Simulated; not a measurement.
Coulomb parameter of the 5f shell of the mendelevium ion Md+ in the model configuration [Rn] 5f12 6d1 7s1, as a second difference U = [E(n + 0.25) + E(n - 0.25) - 2 E(n)] / (0.25)^2 with all orbitals relaxed. "Bare": the charge of the atom changes with n. "Screened": the 6d shell takes up the change at fixed total charge, which measures U(5f,5f) + U(6d,6d) - 2 U(5f,6d). Method: scalar-relativistic Kohn-Sham, BLYP, spin-unpolarised, spherical densities, point nucleus; computed with a radial shooting solver on a logarithmic mesh with Libxc functionals.

[
 {"case": "start", "configuration": "[Rn] 5f12 6d1 7s1", "E - E(n) (eV)": "0.000"},
 {"case": "bare +0.25", "configuration": "[Rn] 5f12.25 6d1 7s1", "E - E(n) (eV)": "-3.833"},
 {"case": "bare -0.25", "configuration": "[Rn] 5f11.75 6d1 7s1", "E - E(n) (eV)": "4.670"},
 {"case": "screened +0.25", "configuration": "[Rn] 5f12.25 6d0.75 7s1", "E - E(n) (eV)": "-2.264"},
 {"case": "screened -0.25", "configuration": "[Rn] 5f11.75 6d1.25 7s1", "E - E(n) (eV)": "2.485"}
]

U(bare) = 13.391 eV, U(screened by 6d) = 3.526 eV, against the Slater integral F0(5f,5f) = 23.784 eV with frozen orbitals.

Cost: 5 timed runs behind this took 0.28 to 0.29 s of wall time each (median 0.29 s), on one thread (processor not recorded).
